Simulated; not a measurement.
Reactions of `BN([SiH3])CC=C`.

Computed with an electronic-structure code on PBE0-D4/def2-TZVP structures; ΔE is electronic, products minus reactants. CCSD(T)/CBS adds triple-zeta CCSD(T) − MP2 to the extrapolated MP2 energy (def2 sets, frozen cores). This one scheme is used for every species. DFT in def2-TZVPP. def2 core potentials past Kr. For Sn outer-core shells are correlated without core-valence functions, which leaves a few kJ/mol of doubt a bond. One conformer a species, not always the lowest.

| reaction | CCSD(T)/CBS(def2) (kJ/mol) |
| --- | --- |
| `BN([SiH3])CC=C` + `O=CO` → `BC(=O)O` + `C=CCN[SiH3]` | ? |
| `BN([SiH3])CC=C` + `[OH][AlH][CH2]S` → `B[O][AlH][CH2]S` + `C=CCN[SiH3]` | 9 |
| `BN([SiH3])CC=C` + `BN(C)C=C` → `C=CN(C)[SiH3]` + `BN(B)CC=C` | 42 |
| `BN([SiH3])CC=C` + `N=CS` → `[SiH3]/N=C\S` + `BNCC=C` | -2 |
| `BN([SiH3])CC=C` + NH₃ → `C=CCN` + `BN[SiH3]` | 17 |
| `BN([SiH3])CC=C` + `BN[SiH2]C` → `C[SiH2]N[SiH3]` + `BN(B)CC=C` | ? |
| `BN([SiH3])CC=C` + `N[SiH2]F` → `F[SiH2]N[SiH3]` + `BNCC=C` | ? |
| `BN([SiH3])CC=C` + CH₃SH → `C=CSC` + `BN(C)[SiH3]` | 6 |
| `BN([SiH3])CC=C` + `[F][SnH]([F])[F]` → `[F][Sn]([F])([F])[SiH3]` + `BNCC=C` | -14 |
| `BN([SiH3])CC=C` + `BCS` → `[SiH3]CS` + `BN(B)CC=C` | -60 |

(1) Fill in the missing values. (An estimate is asked.)

Largest T1 diagnostic: 0.019, for `BC(=O)O`.

Results:

(1) The program gave: `BN([SiH3])CC=C` + `O=CO` → `BC(=O)O` + `C=CCN[SiH3]`: +145.4 kJ/mol; `BN([SiH3])CC=C` + `BN[SiH2]C` → `C[SiH2]N[SiH3]` + `BN(B)CC=C`: +22.1 kJ/mol; `BN([SiH3])CC=C` + `N[SiH2]F` → `F[SiH2]N[SiH3]` + `BNCC=C`: -16.8 kJ/mol.

Wall times of runs on species here (4 to 16 atoms): PBE0-D4/def2-TZVPP single point (26 runs), 0.35 to 5 s each on 2 to 4 threads; PBE0-D4/def2-TZVP vibrational analysis (24 runs), 7.5 s to 4.2 min each on 2 to 4 threads, plus one NVIDIA H100 GPU for one of the runs. They ran on various AMD EPYC, Arm Neoverse and Intel Xeon processors (where recorded). Some hosts and some GPUs were shared, so the times are rough. The program was a development build.
